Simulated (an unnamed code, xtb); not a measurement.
**Ranking isomers of CH2BO2−**

5 gas-phase structures of CH2BO2−, found in a search over its isomers (lower ones may exist). Each was relaxed with GFN2-xTB:

A. `B1O[CH-]O1`, a singlet
B. a singlet given by its coordinates
C. a singlet given by its coordinates
D. `O=C1[BH2-]O1`, a singlet
E. `[BH2-]1O[C]O1`, a singlet

C (Å):

```xyz
6

C    -0.9108    1.1459    0.6896
B    -1.5808   -0.2516    0.4941
O    -2.5090   -0.9910    0.0802
O    -0.3478   -0.1366    1.1483
H    -0.2330    1.6192   -0.0319
H    -1.0884    1.8081    1.5464
```

Close contacts (Å): C1–B2 1.56, C1–O4 1.47, B2–O3 1.26, B2–O4 1.40, C1–H5 1.10, C1–H6 1.10.

B (Å):

```yaml
atoms:
  - { symbol: C, position_ang: [-0.4557, 0.1581, 0.7368] }
  - { symbol: B, position_ang: [-0.1486, 0.3161, -1.8164] }
  - { symbol: O, position_ang: [-0.3094, 0.7638, -0.6489] }
  - { symbol: O, position_ang: [-0.0271, 0.0127, -3.0015] }
  - { symbol: H, position_ang: [-0.1591, -0.9213, 0.5999] }
  - { symbol: H, position_ang: [0.4342, 0.6003, 1.2692] }
```

Close contacts (Å): C1–O3 1.52, B2–O3 1.26, B2–O4 1.23, C1–H5 1.13, C1–H6 1.13.

Question: Make a reasoned guess at their ranking by r2SCAN-D4/def2-SVPD single-point energy.

Answer: Calculated order at r2SCAN-D4/def2-SVPD: C (0.0), D (63.6), B (116.5), E (122.1), A (191.5) kJ/mol.

Energies above the lowest of each column, in kJ/mol; the last columns are at BLYP-D3(BJ)/def2-SVPD geometries and were run for some of them only (a dash: not run or not comparable):

```csv
structure,GFN2-xTB,HF/STO-3G,r2SCAN-D4/def2-SVPD,BLYP-D3(BJ)/def2-SVPD,CCSD(T)/def2-SVPD + ΔMP2/def2-TZVPPD
C,0.0,52.4,0.0,0.0,0.0
D,25.8,96.8,63.6,64.5,70.5
B,56.4,175.3,116.5,–,–
E,92.3,0.0,122.1,–,–
A,122.5,129.0,191.5,–,–
```

CCSD(T)/def2-SVPD + ΔMP2/def2-TZVPPD puts C lowest of those it was run on; HF/STO-3G picks E. Some further structures that were screened fall inside this span and aren't listed. Frequencies (BLYP-D3(BJ)/def2-SVPD) were run for C, D alone. Large T1 diagnostics make some coupled-cluster values less sure. ΔMP2 is the change of the MP2 energy from the smaller to the larger basis.

Over these structures GFN2-xTB departs from r2SCAN-D4/def2-SVPD by 20.2 kJ/mol on average once a common shift is removed. The r2SCAN-D4/def2-SVPD energy: about 3.3 s on a shared host (unnamed code).

Hardware for the timed runs behind this: one thread of Intel Xeon at 2.5 GHz (Skylake/Cascade Lake). The machines were shared, and the unnamed code was a development build.
